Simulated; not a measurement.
Born–Oppenheimer molecular dynamics of BF2H3O (7 atoms, charge 0, multiplicity 1). It starts at the highest image of a converged band. Of that band: The profile has 2 maxima (images 2, 7) with wells between them (image 4): this band takes more than one step, which may be the mechanism or a detour left from its start path. Neighbouring images differ by up to 1.2 eV, so the band resolves the path poorly. A vibrational analysis at the climbing image gives one clearly imaginary mode, 974i cm⁻¹: a first-order saddle point.

Theory: RKS PBE-D4/def2-SVP.

| Quantity | Value |
| --- | --- |
| ensemble | NVE (velocity Verlet) |
| time step | 0.5 fs |
| steps asked | 200 |
| starting velocities drawn for | 100 K |
| seed | 9122 |

Frames 1 fs apart, positions in Å, forces in eV/Å.

Velocities at 60 fs (Å/ps):

```
B -3.63 4.38 -13.91
F -2.25 -2.21 12.82
O 0.01 -0.67 -6.37
H 3.69 1.46 28.72
F 3.51 0.80 -0.93
H 5.49 2.76 -39.15
H 5.87 -14.02 36.66
```

```xyz
7
Properties=species:S:1:pos:R:3:forces:R:3 time_fs=60 energy_less_start_eV=-0.489 T=857
B 0.093 0.476 -0.427 0.08 0.47 0.01
F -0.013 -0.064 1.983 -0.26 -0.72 -0.59
O 1.274 -0.159 -0.536 0.65 0.25 0.14
H 1.101 -1.109 -0.454 0.12 -0.49 -0.17
F -1.013 -0.256 -0.573 -0.69 0.03 0.04
H 0.072 1.694 -0.313 -0.12 -0.24 -0.09
H 0.166 0.535 2.655 0.23 0.71 0.66
7
Properties=species:S:1:pos:R:3:forces:R:3 time_fs=61 energy_less_start_eV=-0.492 T=861
B 0.089 0.480 -0.441 0.44 0.30 -0.06
F -0.015 -0.067 1.996 -0.08 -0.12 0.05
O 1.274 -0.160 -0.543 0.49 0.22 0.21
H 1.105 -1.110 -0.426 0.13 -0.33 -0.18
F -1.010 -0.256 -0.574 -0.87 -0.04 0.05
H 0.076 1.696 -0.353 -0.16 -0.13 -0.06
H 0.173 0.524 2.694 0.05 0.10 0.00
7
Properties=species:S:1:pos:R:3:forces:R:3 time_fs=62 energy_less_start_eV=-0.478 T=840
B 0.086 0.485 -0.455 0.77 0.07 -0.13
F -0.018 -0.069 2.009 0.11 0.44 0.70
O 1.274 -0.161 -0.549 0.33 0.02 0.30
H 1.111 -1.114 -0.400 0.14 0.01 -0.23
F -1.007 -0.255 -0.575 -1.03 -0.09 0.06
H 0.080 1.696 -0.393 -0.18 0.00 -0.04
H 0.180 0.513 2.733 -0.14 -0.44 -0.68
7
Properties=species:S:1:pos:R:3:forces:R:3 time_fs=63 energy_less_start_eV=-0.457 T=807
B 0.084 0.490 -0.469 1.03 -0.17 -0.19
F -0.020 -0.071 2.022 0.22 0.70 1.04
O 1.275 -0.161 -0.555 0.18 -0.18 0.41
H 1.118 -1.118 -0.376 0.15 0.35 -0.30
F -1.004 -0.254 -0.575 -1.14 -0.12 0.08
H 0.082 1.697 -0.434 -0.19 0.12 -0.01
H 0.186 0.499 2.766 -0.24 -0.70 -1.04
7
Properties=species:S:1:pos:R:3:forces:R:3 time_fs=64 energy_less_start_eV=-0.448 T=794
B 0.082 0.495 -0.483 1.21 -0.38 -0.24
F -0.022 -0.073 2.035 0.21 0.62 0.96
O 1.276 -0.162 -0.561 0.08 -0.23 0.49
H 1.126 -1.118 -0.355 0.13 0.54 -0.35
F -1.003 -0.253 -0.576 -1.21 -0.13 0.11
H 0.081 1.698 -0.474 -0.19 0.20 0.01
H 0.190 0.478 2.789 -0.23 -0.62 -0.97
7
Properties=species:S:1:pos:R:3:forces:R:3 time_fs=65 energy_less_start_eV=-0.453 T=801
B 0.081 0.499 -0.498 1.30 -0.54 -0.29
F -0.024 -0.075 2.049 0.07 0.24 0.44
O 1.277 -0.162 -0.566 0.03 -0.08 0.52
H 1.136 -1.114 -0.337 0.09 0.51 -0.35
F -1.002 -0.253 -0.577 -1.21 -0.11 0.13
H 0.079 1.702 -0.515 -0.18 0.21 0.02
H 0.192 0.452 2.803 -0.09 -0.24 -0.47
7
Properties=species:S:1:pos:R:3:forces:R:3 time_fs=66 energy_less_start_eV=-0.452 T=799
B 0.082 0.503 -0.512 1.30 -0.62 -0.33
F -0.026 -0.076 2.064 -0.15 -0.28 -0.35
O 1.278 -0.163 -0.571 0.03 0.26 0.48
H 1.146 -1.105 -0.322 0.02 0.26 -0.30
F -1.001 -0.252 -0.578 -1.17 -0.06 0.15
H 0.076 1.707 -0.555 -0.16 0.15 0.04
H 0.193 0.423 2.813 0.14 0.29 0.32
7
Properties=species:S:1:pos:R:3:forces:R:3 time_fs=67 energy_less_start_eV=-0.440 T=781
B 0.084 0.507 -0.528 1.21 -0.65 -0.37
F -0.029 -0.078 2.078 -0.34 -0.68 -1.02
O 1.278 -0.164 -0.576 0.07 0.71 0.38
H 1.157 -1.093 -0.311 -0.06 -0.11 -0.20
F -1.001 -0.252 -0.578 -1.08 0.00 0.17
H 0.070 1.714 -0.596 -0.13 0.04 0.06
H 0.195 0.397 2.826 0.33 0.69 0.97
7
Properties=species:S:1:pos:R:3:forces:R:3 time_fs=68 energy_less_start_eV=-0.436 T=775
B 0.087 0.509 -0.543 1.04 -0.64 -0.39
F -0.031 -0.080 2.091 -0.35 -0.67 -1.06
O 1.279 -0.164 -0.581 0.13 1.09 0.27
H 1.167 -1.083 -0.301 -0.13 -0.44 -0.09
F -1.002 -0.251 -0.579 -0.94 0.09 0.18
H 0.064 1.721 -0.635 -0.09 -0.11 0.08
H 0.200 0.377 2.847 0.35 0.68 1.01
7
Properties=species:S:1:pos:R:3:forces:R:3 time_fs=69 energy_less_start_eV=-0.445 T=789
B 0.091 0.512 -0.559 0.79 -0.62 -0.40
F -0.033 -0.082 2.104 -0.16 -0.28 -0.46
O 1.280 -0.163 -0.585 0.19 1.23 0.21
H 1.175 -1.076 -0.292 -0.16 -0.55 -0.04
F -1.003 -0.251 -0.579 -0.78 0.18 0.19
H 0.057 1.728 -0.674 -0.04 -0.25 0.10
H 0.208 0.364 2.878 0.16 0.29 0.39
7
Properties=species:S:1:pos:R:3:forces:R:3 time_fs=70 energy_less_start_eV=-0.446 T=790
B 0.095 0.513 -0.575 0.49 -0.63 -0.39
F -0.036 -0.084 2.117 0.11 0.18 0.35
O 1.282 -0.162 -0.590 0.26 1.06 0.24
H 1.183 -1.075 -0.284 -0.17 -0.37 -0.08
F -1.004 -0.250 -0.580 -0.60 0.28 0.19
H 0.049 1.731 -0.712 0.01 -0.35 0.12
H 0.218 0.353 2.913 -0.10 -0.17 -0.43
7
Properties=species:S:1:pos:R:3:forces:R:3 time_fs=71 energy_less_start_eV=-0.436 T=775
B 0.100 0.515 -0.591 0.16 -0.66 -0.37
F -0.038 -0.086 2.131 0.30 0.48 0.92
O 1.283 -0.160 -0.594 0.33 0.70 0.32
H 1.188 -1.077 -0.276 -0.16 -0.02 -0.18
F -1.006 -0.249 -0.580 -0.41 0.37 0.18
H 0.041 1.732 -0.749 0.06 -0.40 0.13
H 0.227 0.341 2.943 -0.29 -0.46 -1.00
```

Of the whole run (100 fs, mean temperature of the second half 784 K): The conserved energy stayed within 0.05 meV per atom of its start (net change 0.0069 meV per atom), so the integration is sound. The kinetic energy rose, since the run started high on the potential surface and went downhill. It ends in pieces (BFH2O + FH), so much of that is their flight and rotation, not heat. A run of 0.1 ps of so small a system gives no equilibrium averages. The orbitals stay closed-shell, which can raise the energy where a bond breaks towards radicals; this wasn't checked here.

The run took 5.1 min on 1 thread of Arm Neoverse V1, with other jobs on the host, peak memory 0.11 GiB.
